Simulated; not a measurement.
Computed with an electronic-structure code on PBE0-D4/def2-TZVP structures; ΔE is electronic, products minus reactants. CCSD(T)/CBS is the MP2 limit (def2-TZVPP, def2-QZVPP) plus CCSD(T) − MP2 in def2-TZVPP, frozen cores. This one scheme is used for every species. DFT in def2-TZVPP. B3LYP here is the variant with VWN-RPA as its local correlation; programs differ in this. HSE06 is defined as in plane-wave codes. One conformer a species, not always the lowest.

Consider the ligand exchange at the Al–C bond: `N=[CH][AlH][OH]` + NH₃ → `[NH2][AlH][OH]` + `C=N`.

```csv
level,ΔE (kJ/mol),difference from CCSD(T)/CBS
LDA (SPW92),-96.6,5.1
PBE-D4,-92.4,9.3
revPBE-D4,-91.3,10.4
BLYP-D4,-97.1,4.6
r2SCAN-D4,-102.0,-0.3
B97M-V,-101.0,0.7
PBE0-D4,-97.1,4.6
B3LYP-D4,-101.1,0.6
r2SCAN0-D4,-104.1,-2.4
HSE06-D4,-96.9,4.8
BHLYP-D4,-106.1,-4.4
CAM-B3LYP-D4,-105.0,-3.3
ωB97X-V,-101.1,0.6
ωB97M-V,-100.5,1.2
B2PLYP,-104.4,-2.7
PBE-QIDH,-102.7,-1.0
PBE,-93.8,7.9
revPBE,-93.3,8.4
BLYP,-99.9,1.8
r2SCAN,-102.4,-0.7
PBE0,-98.4,3.3
r2SCANh,-103.3,-1.6
r2SCAN0,-104.6,-2.9
HSE06,-98.2,3.5
BHLYP,-108.4,-6.7
CAM-B3LYP,-106.5,-4.8
LC-ωPBE,-103.5,-1.8
RPA@PBE/def2-TZVPP,-97.9,3.8
MP2/def2-SVP,-106.6,-4.9
CCSD(T)/def2-SVP,-103.1,-1.4
HF/def2-TZVPP,-113.4,-11.7
MP2/def2-TZVPP,-104.9,-3.2
SCS-MP2/def2-TZVPP,-105.7,-4.0
CCSD/def2-TZVPP,-104.4,-2.7
CCSD(T)/def2-TZVPP,-101.7,0.0
MP2/def2-QZVPP,-105.2,-3.5
SCS-MP2/def2-QZVPP,-106.1,-4.4
HF/CBS(def2),-114.4,-12.7
MP2/CBS(def2),-104.9,-3.2
CCSD/CBS(def2),-104.4,-2.7
CCSD(T)/CBS,-101.7,0
```

(1) What do rigid-rotor, harmonic-oscillator terms from PBE0-D4/def2-TZVP frequencies (298.15 K, 1 bar) make of the CCSD(T)/CBS value? (An estimate is asked.)

Largest T1 diagnostic among the species: 0.013.

Results:

(1) Computed: ΔZPE = +0.3 kJ/mol, ΔH = -103.0 kJ/mol, ΔS = 11 J/(mol·K), ΔG = -106.2 kJ/mol.

In def2-TZVPP, CCSD(T) changes the Hartree–Fock value by +11.7 kJ/mol (the triples alone add +2.7 kJ/mol) and MP2 changes it by +8.6 kJ/mol. Leaving LDA and LC-ωPBE aside and taking each functional with its dispersion term where it has one, the values spread over 14.9 kJ/mol, from BHLYP-D4 to revPBE-D4.

CCSD(T)/CBS has its own doubt, a few kJ/mol and more with outer-core shells, so smaller differences from it don't rank the levels.

Wall times of runs on species here (4 to 8 atoms): BLYP-D4/def2-TZVPP single point (4 runs), 0.46 to 1.8 s each; BHLYP-D4/def2-TZVPP single point (4 runs), 0.97 to 1.9 s each; B3LYP-D4/def2-TZVPP single point (4 runs), 0.83 to 3.5 s each; B97M-V/def2-TZVPP single point (4 runs), 1.2 to 7.5 s each; CCSD(T)/def2-TZVPP single point (4 runs), 1.6 to 37 s each; PBE0-D4/def2-TZVP vibrational analysis (4 runs), 7.5 to 77 s each. They ran on 2 threads of AMD EPYC 7R13 or Arm Neoverse V2 (where recorded). Some hosts were shared with other jobs. The program was a development build.
